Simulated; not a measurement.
Reactions of C2H6B2O, SMILES `BC(=C)BO`.

Isolated molecules relaxed with PBE0-D4/def2-TZVP; ΔE leaves out vibrations. CCSD(T)/CBS adds triple-zeta CCSD(T) − MP2 to the extrapolated MP2 energy (def2 sets, frozen cores). This one scheme is used for every species. Functionals use def2-TZVPP. B3LYP here is the variant with VWN-RPA as its local correlation; programs differ in this. For Br, Ga, Se outer-core shells are correlated without core-valence functions, which leaves a few kJ/mol of doubt a bond. Scalar relativity is left out up to krypton. One conformer a species, not always the lowest. Close contacts that the SMILES don't draw, and that count in the energies: Se···B 2.31 Å in `BC(O)=[Se]`; Ga···O 2.21 Å in `OB[NH][GaH2]`.

| reaction | PBE-D4 (eV) | ωB97M-V (eV) | MP2/CBS(def2) (eV) | B3LYP-D4 (eV) | CCSD(T)/CBS(def2) (eV) |
| --- | --- | --- | --- | --- | --- |
| `BC(=C)BO` + `OB(F)Br` → `BB(O)Br` + `C=C(F)BO` | 2.17 | 2.38 | 2.54 | 2.30 | 2.41 |
| `BC(=C)BO` + `OC(F)=[Se]` → `BC(O)=[Se]` + `C=C(F)BO` | -0.14 | 0.09 | 0.09 | 0.04 | 0.07 |
| `BC(=C)BO` + `[SiH3]N[SiH3]` → `OBN([SiH3])[SiH3]` + `BC=C` | -0.92 | -0.97 | -0.98 | -0.97 | -0.97 |
| `BC(=C)BO` + `[NH2][GaH2]` → `OB[NH][GaH2]` + `BC=C` | -0.75 | -0.86 | -0.83 | -0.81 | -0.83 |
| `BC(=C)BO` + `OBF` → `OBB(O)F` + `BC=C` | 0.49 | 0.53 | 0.58 | 0.52 | 0.51 |
| `BC(=C)BO` + `B[NH][GaH2]` → `OB[NH][GaH2]` + `BC(B)=C` | 0.51 | 0.39 | 0.39 | 0.46 | 0.40 |
| `BC(=C)BO` + CH₃SH → `BC(=C)SC` + `BO` | 0.43 | 0.54 | 0.46 | 0.49 | 0.51 |
| `BC(=C)BO` + `[F][GaH2]` → `[BH2][GaH2]` + `C=C(F)BO` | 1.89 | 2.03 | 2.25 | 2.02 | 2.07 |
| `BC(=C)BO` + NH₃ → `NBO` + `BC=C` | -0.98 | -1.02 | -0.98 | -1.03 | -0.98 |
| `BC(=C)BO` + `C=CF` → `BC=C` + `C=C(F)BO` | -0.12 | -0.11 | -0.09 | -0.13 | -0.11 |

Largest T1 diagnostic: 0.019, for `BC(O)=[Se]`.

Wall-clock times of runs on species here (4 to 13 atoms): PBE0-D4/def2-TZVPP single point (23 runs), 0.35 to 4.3 s each; B3LYP-D4/def2-TZVPP single point (23 runs), 0.5 to 7 s each; PBE0-D4/def2-TZVP relaxation (23 runs), 2.3 to 63 s each; PBE0-D4/def2-TZVP vibrational analysis (21 runs), 7.5 s to 2.8 min each. They ran on 2 to 4 threads of various AMD EPYC, Arm Neoverse and Intel Xeon processors (where recorded). Some hosts were shared, and the program was a development build.
